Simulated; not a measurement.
Geometry optimisation of Cu(en)(CN)2 (C₄H₈CuN₄).

```yaml
crystal:
  periodic: [false, false, false]
  atoms:
    - {symbol: Cu, position_ang: [-1.041780, -1.034090, -0.033700]}
    - {symbol: N, position_ang: [1.201830, -0.750690, 0.068810]}
    - {symbol: C, position_ang: [1.592920, 0.607870, -0.286120]}
    - {symbol: C, position_ang: [0.593940, 1.572350, 0.355130]}
    - {symbol: N, position_ang: [-0.743010, 1.202290, -0.092940]}
    - {symbol: H, position_ang: [1.428240, -0.955070, 1.039070]}
    - {symbol: H, position_ang: [1.661810, -1.446550, -0.510840]}
    - {symbol: H, position_ang: [2.612870, 0.857270, 0.035240]}
    - {symbol: H, position_ang: [1.542070, 0.706080, -1.374280]}
    - {symbol: H, position_ang: [0.632580, 1.462660, 1.442230]}
    - {symbol: H, position_ang: [0.858220, 2.607580, 0.102400]}
    - {symbol: H, position_ang: [-0.881590, 1.451370, -1.069340]}
    - {symbol: H, position_ang: [-1.468630, 1.659600, 0.451580]}
    - {symbol: C, position_ang: [-2.898520, -0.674220, -0.162540]}
    - {symbol: N, position_ang: [-4.005480, -0.377400, -0.240240]}
    - {symbol: C, position_ang: [-0.687680, -2.890590, 0.092320]}
    - {symbol: N, position_ang: [-0.397820, -3.998470, 0.183230]}
basis:
  gaussian: {orbitals: def2-SVP}
magnetization: {spin_polarized: true, initial_magnetization: 1}
hamiltonian: {xc: pbe, dispersion: d4}
scf: {lower_state_search: "off"}
output: {orbitals: {seedname: orbitals}}
relax: {f_tol: 0.03, max_steps: 70}
```

```sh
$ dft run in.yaml --threads 4 --pin off --events-out ev --progress --plain --max-ram 6963MiB
```

Shortened log:

```
Functional definition: PBE
mean field -54845.20196199 eV, -2015.5239966900 hartree, gradient 7.4e-6 eV, S^2 0.751410; 0 other end points of the search recorded, 0 dependent functions left out
relax step   1: F+E_penalty+E_count = -54845.66461055 eV  Δ(F+E_penalty+E_count) = +0.000e0 eV  max|allowed force component| = 3.546e0 eV/Å  Δτ_max = 0.0000 Å  (24 SCF iters, accepted)
mean field -54845.41034744 eV, -2015.5316547139 hartree, gradient 1.8e-6 eV, S^2 0.751522; 0 other end points of the search recorded, 0 dependent functions left out
relax step   2: F+E_penalty+E_count = -54845.87261516 eV  Δ(F+E_penalty+E_count) = -2.080e-1 eV  max|allowed force component| = 5.592e-1 eV/Å  Δτ_max = 0.0579 Å  (25 SCF iters, accepted)
mean field -54845.44042473 eV, -2015.5327600342 hartree, gradient 1.9e-6 eV, S^2 0.751593; 0 other end points of the search recorded, 0 dependent functions left out
relax step   3: F+E_penalty+E_count = -54845.90461817 eV  Δ(F+E_penalty+E_count) = -3.200e-2 eV  max|allowed force component| = 4.080e-1 eV/Å  Δτ_max = 0.0531 Å  (26 SCF iters, accepted)
mean field -54845.44698655 eV, -2015.5330011765 hartree, gradient 8.1e-7 eV, S^2 0.751621; 0 other end points of the search recorded, 0 dependent functions left out
relax step   4: F+E_penalty+E_count = -54845.91044342 eV  Δ(F+E_penalty+E_count) = -5.825e-3 eV  max|allowed force component| = 6.624e-2 eV/Å  Δτ_max = 0.0257 Å  (25 SCF iters, accepted)
mean field -54845.44759141 eV, -2015.5330234047 hartree, gradient 9.6e-7 eV, S^2 0.751632; 0 other end points of the search recorded, 0 dependent functions left out
relax step   5: F+E_penalty+E_count = -54845.91126774 eV  Δ(F+E_penalty+E_count) = -8.243e-4 eV  max|allowed force component| = 5.952e-2 eV/Å  Δτ_max = 0.0166 Å  (25 SCF iters, accepted)
mean field -54845.44796673 eV, -2015.5330371975 hartree, gradient 1.2e-6 eV, S^2 0.751640; 0 other end points of the search recorded, 0 dependent functions left out
relax step   6: F+E_penalty+E_count = -54845.91200381 eV  Δ(F+E_penalty+E_count) = -7.361e-4 eV  max|allowed force component| = 4.588e-2 eV/Å  Δτ_max = 0.0225 Å  (25 SCF iters, accepted)
mean field -54845.44849352 eV, -2015.5330565568 hartree, gradient 1.1e-6 eV, S^2 0.751646; 0 other end points of the search recorded, 0 dependent functions left out
relax step   7: F+E_penalty+E_count = -54845.91251696 eV  Δ(F+E_penalty+E_count) = -5.131e-4 eV  max|allowed force component| = 3.288e-2 eV/Å  Δτ_max = 0.0244 Å  (24 SCF iters, accepted)
mean field -54845.44848495 eV, -2015.5330562416 hartree, gradient 1.1e-6 eV, S^2 0.751653; 0 other end points of the search recorded, 0 dependent functions left out
relax step   8: F+E_penalty+E_count = -54845.91274744 eV  Δ(F+E_penalty+E_count) = -2.305e-4 eV  max|allowed force component| = 2.470e-2 eV/Å  Δτ_max = 0.0148 Å  (25 SCF iters, accepted)
Total energy: -54845.91280686 eV, -2015.5501197570 hartree
Atom 0 at    -0.957033    -0.954429    -0.025089 Å, force     0.000678     0.006237    -0.001616 eV/Å
Atom 1 at     1.180173    -0.756735     0.070599 Å, force    -0.004687    -0.007236    -0.000156 eV/Å
Atom 2 at     1.609241     0.607469    -0.267686 Å, force    -0.000960    -0.003543     0.001035 eV/Å
Atom 3 at     0.604431     1.599090     0.326164 Å, force    -0.005121     0.009951    -0.002412 eV/Å
Atom 4 at    -0.751656     1.184753    -0.060196 Å, force    -0.004526    -0.007243    -0.003505 eV/Å
Atom 5 at     1.427588    -1.027822     1.032932 Å, force    -0.001451     0.003813    -0.000397 eV/Å
Atom 6 at     1.576510    -1.484345    -0.538442 Å, force    -0.000026     0.001149    -0.001874 eV/Å
Atom 7 at     2.638282     0.847246     0.079132 Å, force     0.007957     0.006808     0.000074 eV/Å
Atom 8 at     1.613373     0.698845    -1.373948 Å, force    -0.004411    -0.003860    -0.008281 eV/Å
Atom 9 at     0.665457     1.572663     1.434199 Å, force    -0.002379    -0.003555     0.008244 eV/Å
Atom 10 at     0.856759     2.636347     0.014116 Å, force     0.005144     0.006057     0.002531 eV/Å
Atom 11 at    -0.995663     1.457859    -1.022973 Å, force     0.006020    -0.002604     0.005646 eV/Å
Atom 12 at    -1.494319     1.568289     0.538986 Å, force     0.005259    -0.002822    -0.000248 eV/Å
Atom 13 at    -2.869245    -0.699404    -0.201677 Å, force    -0.020780     0.002999    -0.004354 eV/Å
Atom 14 at    -3.999309    -0.373915    -0.289647 Å, force     0.020985    -0.004203     0.001055 eV/Å
Atom 15 at    -0.711702    -2.871278     0.107788 Å, force     0.002131    -0.024703     0.005635 eV/Å
Atom 16 at    -0.392917    -4.004641     0.175752 Å, force    -0.003833     0.022752    -0.001375 eV/Å
Dipole moment:     1.881735     1.875542     0.048713 e Å
Checks for a lower state left out: stability, starts, cluster_reference, orbital_swaps, neighbouring_geometries, increment
```

It took 29 s on 4 threads of Arm Neoverse V2 on a shared host.

The relaxation made no stability test and no search for a lower SCF solution. No other spin state of charge 0 was run.
